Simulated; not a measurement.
Program: an electronic-structure code. Geometries: PBE0-D4/def2-TZVP. ΔE: electronic, gas phase. CBS: MP2 limit from def2 TZ/QZ plus the TZ coupled-cluster correction, frozen cores. This one scheme is used for every species. Functionals use def2-TZVPP. One conformer a species, not always the lowest.

`CO[Si@H](O)C[Si@@H](Cl)OC` + HCl → `CO[SiH](Cl)Cl` + `CO[SiH](C)O`  (ligand exchange at the Si–C bond)

Is it downhill or uphill in electronic energy at CCSD(T)/CBS, and by how much? (An estimate is asked.)

Computed: Downhill: ΔE = -0.88 eV.

What do these levels give: ωB97M-V, B2PLYP, r2SCAN, PBE0, HF/CBS(def2), CCSD/CBS(def2)? (Estimate.)

The calculation gave: ωB97M-V -0.89, B2PLYP -0.96, r2SCAN -0.95, PBE0 -0.94, HF/CBS(def2) -1.05, CCSD/CBS(def2) -0.90 eV.

Largest T1 diagnostic among the species: 0.011.

The D4 term adds +0.11 eV with B3LYP and +0.07 eV with PBE0; it sums over pairs of atoms, weighted by their polarisabilities, and B3LYP, whose exchange is more repulsive, gets the larger term. In def2-TZVPP, CCSD(T) changes the Hartree–Fock value by +0.20 eV (the triples alone add +0.02 eV) and MP2 changes it by +0.16 eV.

B3LYP here is the variant with VWN-RPA as its local correlation; programs differ in this.

Wall-clock times of runs on species here: PBE0-D4/def2-TZVP vibrational analysis (2 runs), 1.5 s to 2.3 min each. They ran on 2 to 4 threads of Arm Neoverse V1 (where recorded). Some shared hosts; development build.
